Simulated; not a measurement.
A set of 12 reactions (hydrogenolysis), with CCSD(T)/CBS values in kJ/mol:

| reaction | ΔE |
| --- | --- |
| `OCB(F)S` + H₂ → `OCBF` + H₂S | 53.1 |
| `C=CC(=O)OCCCC` + H₂ → `C=CC(=O)OCC` + `CC` | -59.7 |
| `N=C(S)[SiH2]O` + H₂ → `N=C[SiH2]O` + H₂S | -31.0 |
| `FC[SiH2]CI` + H₂ → `[SiH3]CI` + `CF` | -36.3 |
| `O=CB(S)Cl` + H₂ → `O=CBCl` + H₂S | 64.0 |
| `O[Si](S)(S)Cl` + H₂ → `O[SiH](S)S` + HCl | 85.8 |
| `[AlH2][SiH]([SiH3])CCl` + H₂ → `[AlH2][SiH2][SiH3]` + `CCl` | -12.0 |
| `C#C[Si](F)(F)Cl` + H₂ → `F[SiH](F)Cl` + `C#C` | 17.8 |
| `C#COCCS` + H₂ → `CCS` + `C#CO` | -88.3 |
| `[CH3][AlH][SiH2]CF` + H₂ → `FC[SiH3]` + `[CH3][AlH2]` | 11.7 |
| `Cl[SiH2]S[Si](Cl)(Cl)Cl` + H₂ → `Cl[SiH](Cl)Cl` + `S[SiH2]Cl` | 43.0 |
| `B[SiH]([SiH3])O[SiH3]` + H₂ → `[SiH3]O[SiH2][SiH3]` + BH₃ | -31.8 |

Computed with an electronic-structure code on PBE0-D4/def2-TZVP structures; ΔE is electronic, products minus reactants. CCSD(T)/CBS is the MP2 limit (def2-TZVPP, def2-QZVPP) plus CCSD(T) − MP2 in def2-TZVPP, frozen cores. This one scheme is used for every species. DFT in def2-TZVPP. B3LYP here is the variant with VWN-RPA as its local correlation; programs differ in this. def2 core potentials past Kr. For I outer-core shells are correlated without core-valence functions, which leaves a few kJ/mol of doubt a bond. One conformer a species, not always the lowest. Close contacts that the SMILES don't draw, and that count in the energies: Cl···Al 2.56 Å in `[AlH2][SiH]([SiH3])CCl`; F···Al 2.06 Å in `[CH3][AlH][SiH2]CF`.

(1) Give the mean, mean absolute and largest difference (level minus CCSD(T)/CBS, kJ/mol) for: PBE-D4, r2SCAN-D4, PBE0-D4, ωB97X-V, ωB97M-V, B2PLYP, r2SCAN, PBE0, B3LYP, HF/def2-TZVPP, MP2/def2-TZVPP, HF/def2-QZVPP, MP2/def2-QZVPP, MP2/CBS(def2). (An estimate is asked.)

The largest T1 diagnostic in the set is 0.016, for `O=CBCl` (customary mark 0.02).

CCSD(T)/CBS is a level of theory with its own doubt, and the functionals carry their triple-zeta basis error, so these figures describe this set and don't rank the functionals.

Results:

(1) The calculation gave: 
```csv
level,mean,mean absolute,largest
PBE-D4,8.1,8.3,19.0
r2SCAN-D4,6.2,6.8,15.5
PBE0-D4,2.2,3.3,8.5
ωB97X-V,-2.6,2.9,-5.7
ωB97M-V,-0.5,1.6,-2.7
B2PLYP,-7.1,7.1,-15.5
r2SCAN,3.9,5.5,13.6
PBE0,-5.3,6.1,-14.8
B3LYP,-13.4,13.4,-29.4
HF/def2-TZVPP,-31.8,31.8,-47.9
MP2/def2-TZVPP,4.1,5.2,8.6
HF/def2-QZVPP,-32.3,32.3,-48.3
MP2/def2-QZVPP,5.3,6.1,12.4
MP2/CBS(def2),6.5,7.0,16.1
```

Wall-clock times of runs on species here (2 to 21 atoms): PBE-D4/def2-TZVPP single point (35 runs), 0.1 to 9.5 s each on 2 to 5 threads, plus one NVIDIA H100 GPU for 3 of the runs; B97M-V/def2-TZVPP single point (28 runs), 0.15 to 14 s each on 2 to 5 threads, plus one NVIDIA H100 GPU for one of the runs; CCSD(T)/def2-TZVPP single point (35 runs), 0.1 s to 11 min each on 2 to 5 threads, plus one NVIDIA H100 GPU for 5 of the runs; PBE0-D4/def2-TZVP vibrational analysis (27 runs), 0.15 s to 3.6 min each on 2 to 4 threads. They ran on various AMD EPYC, Arm Neoverse and Intel Xeon processors (where recorded). Some hosts and some GPUs were shared with other jobs. The program was a development build.
